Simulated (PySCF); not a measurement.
Species: C₃H₁₁B₂N.
Cartesian coordinates in Å at the PBE0-D3(BJ)/def2-SVP level; atoms count from 1:
```
atom  x, y, z in Å
B1     2.383    0.184    0.037
C2     1.563   -0.815    0.876
B3     0.277   -0.942   -0.064
N4    -0.786   -0.033   -0.045
C5    -1.947   -0.196   -0.890
C6    -0.875    1.120    0.820
H7     3.042   -0.185   -0.911
H8     2.320    1.376    0.250
H9     1.281   -0.446    1.874
H10    2.010   -1.818    0.927
H11    0.205   -1.845   -0.868
H12   -2.083    0.678   -1.552
H13   -1.835   -1.093   -1.512
H14   -2.867   -0.298   -0.286
H15   -1.755    1.048    1.484
H16   -0.983    2.047    0.230
H17    0.023    1.217    1.440
```

All values: PBE0/pcSseg-1 and wB97X-D/def2-SVPD (PySCF, non-relativistic), on one gas-phase PBE0-D3(BJ)/def2-SVP geometry that isn't relaxed in the solvent. The solvent is an IEF-PCM continuum (cavity from Bondi-type radii × 1.2). The model holds no explicit solvent molecules, cavitation or dispersion.

Gas phase at PBE0/pcSseg-1: HOMO -7.38 eV, LUMO -1.20 eV, dipole 2.33 D.

What does the continuum do to the energy, the frontier levels and the dipole at PBE0/pcSseg-1 in chloroform?

```tsv
solvent	ε	E(solvent) − E(gas) (kcal/mol)	polarisation term (kcal/mol)	distortion of the solute (kcal/mol)	HOMO (eV)	LUMO (eV)	dipole (D)
chloroform	4.711	-1.43	-1.61	0.18	-7.25	-1.25	2.81
```

The polarisation term is half the interaction of the solute with the surface charges that it induces; the rest is the cost of distorting the solute's density. The sum is the electrostatic part of solvation alone.

Which radius a makes the point-dipole formula ΔE = −[(ε − 1)/(2ε + 1)]·μ²/a³ give the value in chloroform, with the gas-phase dipole?

μ = 0.916 au and |ΔE| = 0.00228 Eh give a = 2.69 Å; the farthest nucleus lies 3.21 Å from the centroid of the nuclei, so such a sphere wouldn't even hold the nuclei. The formula assumes a rigid point dipole at the centre of a sphere.

Give the dipole vector in the frame of the coordinates (D, pointing from negative to positive charge), gas and chloroform.

Gas (-2.16, 0.69, 0.51), solvent (-2.59, 0.89, 0.64). Its length changes by +21 % and its direction by 1°.

Which ESP-fitted charges (PBE0/pcSseg-1) respond most in chloroform (means over atoms taken as equivalent)?

```tsv
atoms	environment	gas (e)	solvent (e)	change
C5/C6	N-methyl carbon	-0.425	-0.438	-0.013
H11	B–H hydrogen	-0.076	-0.084	-0.008
H12 (×6)	methyl hydrogen	+0.143	+0.151	+0.008
C2	sp3 carbon bound to boron	-0.409	-0.416	-0.007
H7/H8	B–H hydrogen	-0.123	-0.129	-0.006
H9/H10	methylene hydrogen	+0.110	+0.114	+0.004
```

Which Mayer bond orders change most in chloroform?

```csv
bond,length (Å),gas,solvent,change
B3–N4,1.399,1.299,1.320,+0.021
B1–C2,1.541,1.066,1.078,+0.012
C2–B3,1.597,0.945,0.939,-0.006
N4–C5,1.445,0.957,0.952,-0.005
N4–C6,1.444,0.953,0.948,-0.005
B1–H7,1.212,0.990,0.986,-0.004
C2–H9,1.100,0.932,0.929,-0.003
C2–H10,1.100,0.934,0.932,-0.002
```

Gas phase at wB97X-D/def2-SVPD: HOMO -9.22 eV, LUMO 0.63 eV, dipole 2.08 D.

What does the continuum do to the energy, the frontier levels and the dipole at wB97X-D/def2-SVPD in chloroform?

```
   solvent      ε  E(solvent) − E(gas) (kcal/mol)  polarisation term (kcal/mol)  distortion of the solute (kcal/mol)  HOMO (eV)  LUMO (eV)  dipole (D)
chloroform  4.711                           -1.30                         -1.46                                 0.16      -9.08       0.60        2.53
```

How does the static polarisability (wB97X-D/def2-SVPD, frozen core, with the continuum's full static response) change?

```json
{"medium": "gas", "isotropic (au)": "76.2", "principal values (au)": "65.0, 73.8, 89.9", "⟨r²⟩ of the electrons (bohr²)": "722.9"}
{"medium": "chloroform", "isotropic (au)": "93.6", "principal values (au)": "80.6, 91.2, 109.1", "⟨r²⟩ of the electrons (bohr²)": "722.8"}
```

The isotropic value in chloroform is 1.23 times the gas-phase one; no cavity-field correction is applied. ⟨r²⟩ is taken about the centre of nuclear charge.

The pairwise dispersion term of wB97X-D wasn't added to the energies; at a given geometry it leaves orbitals and properties as they are.

Wall times with 17 atoms in the input: PBE0/pcSseg-1 NMR shielding (2 runs), 15 to 17 s each; TDDFT wB97X-D/def2-SVPD (2 runs), 29 s to 1.7 min each. They ran on one thread of Arm Neoverse V1. The times give a sense of scale, and aren't a controlled comparison. The hosts were shared with other jobs, which can slow a run.
